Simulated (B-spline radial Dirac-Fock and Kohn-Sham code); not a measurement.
## How the binding energies of Cf⁷²⁺ add up

System: the Cf⁷²⁺ ion, configuration 1s2 2s2 2p6 3s2 3p6 3d8; nuclear rms radius 5.8435 fm (A = 251).

Method: Dirac-Fock energy differences between relaxed states, corrected for Breit and QED terms. Computed with an atomic code on a B-spline grid. Electron correlation is not included. Energies are counted from the vacuum level.

All terms are in eV, carry their sign (relaxation lowers the binding energy) and add up to the binding energy; ⟨r⟩ is the mean radius of the orbital in the initial state.

```
  subshell  −ε (Koopmans)  relaxation    Gaunt  retardation      QED  binding energy  ⟨r⟩ (bohr)
    K (1s)       141292.6      -57.62  -659.71        63.25  -322.28        140316.2       0.012
   L1 (2s)        31395.5      -18.92   -84.66         6.70   -56.31         31242.3       0.051
L2 (2p1/2)        30526.9      -23.94  -140.12        12.07    -6.63         30368.3       0.041
L3 (2p3/2)        25212.7      -18.08   -85.60        20.91    -8.13         25121.8       0.052
   M1 (3s)        11620.6       -2.88   -20.24         1.89   -14.13         11585.3       0.130
M2 (3p1/2)        11243.8       -3.67   -32.21         2.57    -2.30         11208.2       0.121
M3 (3p3/2)         9906.1       -2.52   -19.76         5.11    -2.61          9886.3       0.139
 M4,5 (3d)         9218.4       -3.51   -12.61         1.88     0.21          9204.4       0.124
```

For the deepest level, K (1s), the Breit terms make up -0.425 % of the binding energy, QED -0.230 % and orbital relaxation -0.041 %.

Going to the tabulated ground configuration of the next ion removes an electron from M4,5 (3d), computed at 9204.4 eV. NIST lists 9090 ± 70 eV as the ionisation energy of this species (theoretical), -114.35 eV from the computed value. Where a p, d or f shell is open in either ion the computed value averages over both j values and all terms, while the table refers to the lowest levels; that difference holds spin-orbit splitting (largest in heavy or highly charged ions), term energies where several electrons share open shells, and correlation, and it can reach 10 % or more.
